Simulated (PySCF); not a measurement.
Someone meant to run B3LYP/6-31G, IEF-PCM(water) in PySCF on CH$_{4}$F$_{2}$O$_{2}$Si, singlet, at a GFN2-xTB geometry.

Here is a job for PySCF.
```python
from pyscf import gto, scf, dft, solvent

mol = gto.M(
    atom='''
C    -2.18619586   -0.81119345    0.31827977
O    -1.22506704    0.19565229    0.12834127
Si    0.35272711    0.13461466   -0.03637448
O     1.06846503   -0.79930831    1.05421081
F     0.82156457    1.64830747    0.04849135
F     0.81683687   -0.32382187   -1.49682571
H    -1.91666339   -1.44593457    1.16298443
H    -2.27518101   -1.42675414   -0.57847466
H    -3.13705377   -0.31763881    0.51820291
H     2.01509671   -0.91823935    1.07144382
''',
    basis='6-31g',
    verbose=4,
)

mf = dft.RKS(mol)
mf.xc = 'b3lyp'
mf = mf.PCM()
mf.with_solvent.method = 'IEFPCM-SMD'
mf.with_solvent.eps = 78.3553
mf.kernel()
```

The log (banner, timings and long lists left out):

```
level_shift factor = 0
DIIS = <class 'pyscf.scf.diis.CDIIS'>
diis_start_cycle = 1
diis_space = 8
diis_damp = 0
SCF conv_tol = 1e-09
SCF conv_tol_grad = None
SCF max_cycles = 50
direct_scf = True
direct_scf_tol = 1e-13
XC library pyscf.dft.libxc version 7.1.2
    S. Lehtola, C. Steigemann, M. J. T. Oliveira, and M. A. L. Marques,  SoftwareX 7, 1–5 (2018)
XC functionals = b3lyp
    P. J. Stephens, F. J. Devlin, C. F. Chabalowski, and M. J. Frisch,  J. Phys. Chem. 98, 11623 (1994)
radial grids:
    Treutler-Ahlrichs [JCP 102, 346 (1995); DOI:10.1063/1.469408] (M4) radial grids

becke partition: Becke, JCP 88, 2547 (1988); DOI:10.1063/1.454033
pruning grids: <function nwchem_prune>
grids dens level: 3
symmetrized grids: False
atomic radii adjust function: <function treutler_atomic_radii_adjust>
small_rho_cutoff = 0
******** <class 'pyscf.solvent.pcm.PCM'> (In testing) ********

WARN: PCM is an experimental feature. It is still in testing.
Features and APIs may be changed in the future.

lebedev_order = 29 (302 grids per sphere)
eps = 78.3553
frozen = False
Set gradient conv threshold to 3.16228e-05
Initial guess from minao.
tot grids = 129224
Traceback (most recent call last):
  File "input.py", line 25, in <module>
  File "<string>", line 2, in kernel
  File "site-packages/pyscf/scf/hf.py", line 2099, in scf
  File "site-packages/pyscf/scf/hf.py", line 132, in kernel
  File "site-packages/pyscf/solvent/_attach_solvent.py", line 88, in get_veff
  File "site-packages/pyscf/solvent/ddcosmo.py", line 764, in kernel
  File "site-packages/pyscf/solvent/pcm.py", line 470, in _get_vind
  File "site-packages/pyscf/solvent/pcm.py", line 445, in build
RuntimeError: Unknown implicit solvent model: IEFPCM-SMD
```

### Question
Diagnose this run.

### Answer
The model's name is misspelt. The program stops before any SCF cycle: `RuntimeError: Unknown implicit solvent model: IEFPCM-SMD`. Mend: 'IEF-PCM'.
```diff
 mf = mf.PCM()
-mf.with_solvent.method = 'IEFPCM-SMD'
+mf.with_solvent.method = 'IEF-PCM'
 mf.with_solvent.eps = 78.3553
```
The mended run converges to -680.15812 Eh.
